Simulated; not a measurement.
Computed with an electronic-structure code on PBE0-D4/def2-TZVP structures; ΔE is electronic, products minus reactants. CCSD(T)/CBS is the MP2 limit (def2-TZVPP, def2-QZVPP) plus CCSD(T) − MP2 in def2-TZVPP, frozen cores. DFT in def2-TZVPP. B3LYP here is the variant with VWN-RPA as its local correlation; programs differ in this. HSE06 is defined as in plane-wave codes. def2 core potentials past Kr. For In outer-core shells are correlated without core-valence functions, which leaves a few kJ/mol of doubt a bond.

Consider the formal exchange of groups at a C–S bond: `N#CS[SiH3]` + `[F][InH][Cl]` → `N#[C][In]([F])[Cl]` + `[SiH3]S`.

`N#CS[SiH3]`:

```xyz
7

N    -0.998    2.540   -0.392
C    -0.421    1.623   -0.793
S     0.424    0.301   -1.403
Si    0.261   -0.916    0.388
H    -1.167   -1.171    0.676
H     0.976   -2.157    0.011
H     0.925   -0.221    1.512
```

`[F][InH][Cl]`:

Cartesian coordinates in Å:
```
F 0.382 1.733 -0.610
In 0.111 -0.121 -0.111
Cl -1.422 -0.233 1.606
H 0.929 -1.380 -0.885
```

`N#[C][In]([F])[Cl]`:

```xyz
5

N     1.283   -1.706    1.519
C     0.737   -0.960    0.831
In   -0.276    0.394   -0.384
F     0.397    0.702   -2.160
Cl   -2.140    1.571    0.195
```

`[SiH3]S`:

Z-matrix (Å, degrees):
```
Si
S 1 2.137
H 1 1.485 2 111.6
H 1 1.485 2 111.6 3 -122.0
H 1 1.482 2 104.8 3 119.0
H 2 1.344 1 94.7 3 60.9
```

```tsv
level	ΔE (kJ/mol)	difference from CCSD(T)/CBS
LDA (SPW92)	-13.5	37.7
PBE-D4	-25.0	26.2
revPBE-D4	-24.7	26.5
BLYP-D4	-28.1	23.1
r2SCAN-D4	-31.9	19.3
B97M-V	-32.5	18.7
PBE0-D4	-33.3	17.9
B3LYP-D4	-34.2	17.0
r2SCANh-D4	-34.0	17.2
HSE06-D4	-33.2	18.0
BHLYP-D4	-44.3	6.9
CAM-B3LYP-D4	-39.9	11.3
ωB97X-V	-44.9	6.3
B2PLYP	-43.6	7.6
PBE-QIDH	-44.5	6.7
PBE	-26.7	24.5
revPBE	-30.6	20.6
BLYP	-32.3	18.9
r2SCAN	-32.2	19.0
PBE0	-34.8	16.4
B3LYP	-37.1	14.1
r2SCANh	-34.4	16.8
HSE06	-34.5	16.7
BHLYP	-45.9	5.3
CAM-B3LYP	-41.3	9.9
RPA@PBE/def2-TZVPP	-55.6	-4.4
HF/def2-SVP	-65.7	-14.5
MP2/def2-SVP	-57.2	-6.0
CCSD/def2-SVP	-60.8	-9.6
CCSD(T)/def2-SVP	-58.0	-6.8
HF/def2-TZVPP	-63.0	-11.8
MP2/def2-TZVPP	-50.1	1.1
SCS-MP2/def2-TZVPP	-53.0	-1.8
CCSD(T)/def2-TZVPP	-54.3	-3.1
HF/def2-QZVPP	-63.3	-12.1
MP2/def2-QZVPP	-48.5	2.7
SCS-MP2/def2-QZVPP	-51.8	-0.6
HF/CBS(def2)	-63.3	-12.1
MP2/CBS(def2)	-47.1	4.1
CCSD/CBS(def2)	-53.8	-2.6
CCSD(T)/CBS	-51.2	0
```

**Question.** What do rigid-rotor, harmonic-oscillator terms from PBE0-D4/def2-TZVP frequencies (298.15 K, 1 bar) make of the CCSD(T)/CBS value? (An estimate is asked.)

**Answer.** The calculation gave: ΔZPE = +1.3 kJ/mol, ΔH = -47.9 kJ/mol, ΔS = 10 J/(mol·K), ΔG = -50.7 kJ/mol.

Largest T1 diagnostic among the species: 0.016.

From PBE to PBE0 (25 % exact exchange), in def2-TZVPP and without D4, ΔE moves by −8.1 kJ/mol. At CCSD(T), def2-SVP lies −6.8 kJ/mol from the extrapolated value and def2-TZVPP −3.1 kJ/mol. In def2-TZVPP, CCSD(T) changes the Hartree–Fock value by +8.7 kJ/mol (the triples alone add +2.6 kJ/mol) and MP2 changes it by +12.8 kJ/mol.

CCSD(T)/CBS has its own doubt, a few kJ/mol and more with outer-core shells, so smaller differences from it don't rank the levels.

Wall times of runs on species here (4 to 7 atoms): CCSD(T)/def2-SVP single point (4 runs), 0.45 to 3.4 s each; PBE-D4/def2-TZVPP single point (4 runs), 0.9 to 2.1 s each; HSE06-D4/def2-TZVPP single point (2 runs), 1.8 to 2.6 s each; r2SCANh-D4/def2-TZVPP single point (4 runs), 1.6 to 3.6 s each; MP2/def2-QZVPP single point (4 runs), 3.3 to 12 s each; PBE0-D4/def2-TZVP vibrational analysis (4 runs), 14 s to 3.9 min each. They ran on 2 threads of Intel Xeon Platinum 8488C (where recorded). Some hosts were shared with other jobs. The program was a development build.
